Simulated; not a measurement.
Consider the redistribution: `SC[SiH2][SeH]` + `BB(C)Cl` → `B[SiH2]CS` + `CB(Cl)[SeH]`.

Gas-phase electronic energies from the program, PBE0-D4/def2-TZVP geometries. CBS: MP2 limit from def2 TZ/QZ plus the TZ coupled-cluster correction, frozen cores. Functionals use def2-TZVPP. For Se outer-core shells are correlated without core-valence functions, which leaves a few kJ/mol of doubt a bond. Scalar relativity is left out up to krypton. Each species was taken in one conformer, which may not be the lowest.

| level | ΔE (kcal/mol) |
| --- | --- |
| LC-ωPBE | 0.3 |
| SCS-MP2/def2-TZVPP | -0.5 |

Q: What does CCSD(T)/CBS give? (Estimate.)

A: Computed: +0.1 kcal/mol. The listed levels differ from it by 0.2, -0.6 kcal/mol.

Largest T1 diagnostic among the species: 0.011.

At CCSD(T), def2-SVP lies −3.1 kcal/mol from the extrapolated value and def2-TZVPP −1.2 kcal/mol. Leaving LDA and LC-ωPBE aside and taking each functional with its dispersion term where it has one, the values, not all of them listed here, spread over 2.0 kcal/mol, from PBE-D4 to BHLYP-D4. From BLYP to BHLYP (50 % exact exchange), in def2-TZVPP and without D4, ΔE moves by +1.0 kcal/mol.

CCSD(T)/CBS has its own doubt, a few kJ/mol and more with outer-core shells, so smaller differences from it don't rank the levels.

Wall times of runs on species here (8 to 11 atoms): PBE-D4/def2-TZVPP single point (4 runs), 2 to 5 s each; BHLYP-D4/def2-TZVPP single point (4 runs), 2.7 to 6 s each; PBE0-D4/def2-TZVP relaxation (4 runs), 18 to 63 s each; PBE0-D4/def2-TZVP vibrational analysis (4 runs), 99 s to 3.8 min each. They ran on 2 to 4 threads of Arm Neoverse V1 (where recorded). Some hosts were shared, and the program was a development build.
